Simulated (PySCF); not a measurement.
[Au(C2H4)(OH)], neutral singlet in the gas phase. 

Z-matrix (Å, degrees):
```
Au
O 1 1.9605
H 2 0.9781 1 108.05
C 1 2.1445 2 160.60 3 -99.04
H 4 1.1026 1 108.30 2 72.56
H 4 1.1029 5 115.53 1 121.20
C 4 1.4067 5 120.72 6 160.65
H 7 1.1026 4 120.72 5 0.00
H 7 1.1029 8 115.53 4 160.65
```
Charge 0, spin multiplicity 1.

All levels are single points at this geometry (PBE-D3(BJ)/def2-SVP); Pople sets use spherical d functions. Orbital energies aren't observables, and empty levels follow the basis.

M06-2X/6-31G* (LANL2DZ on Au) in PySCF gives dipole (D) = 4.76.

### Question
Estimate the dipole (D) from each of these levels: B3LYP-D3(BJ)/def2-TZVP in PySCF; TPSSh-D3(BJ)/def2-TZVP in PySCF; B3LYP/6-311+G** (LANL2DZ on Au) in PySCF; B3LYP/6-31G* (LANL2DZ on Au) in PySCF; BP86/6-31G* (LANL2DZ on Au) in PySCF; PBE/6-31G* (LANL2DZ on Au) in PySCF; SVWN5/6-31G* (LANL2DZ on Au) in PySCF; HF/6-31G* (LANL2DZ on Au) in PySCF.

### Answer

```
level                                     dipole (D)
----------------------------------------  ----------
B3LYP-D3(BJ)/def2-TZVP in PySCF                 4.21
TPSSh-D3(BJ)/def2-TZVP in PySCF                 4.02
B3LYP/6-311+G** (LANL2DZ on Au) in PySCF        4.72
B3LYP/6-31G* (LANL2DZ on Au) in PySCF           4.25
BP86/6-31G* (LANL2DZ on Au) in PySCF            3.73
PBE/6-31G* (LANL2DZ on Au) in PySCF             3.69
SVWN5/6-31G* (LANL2DZ on Au) in PySCF           3.68
HF/6-31G* (LANL2DZ on Au) in PySCF              5.76
```
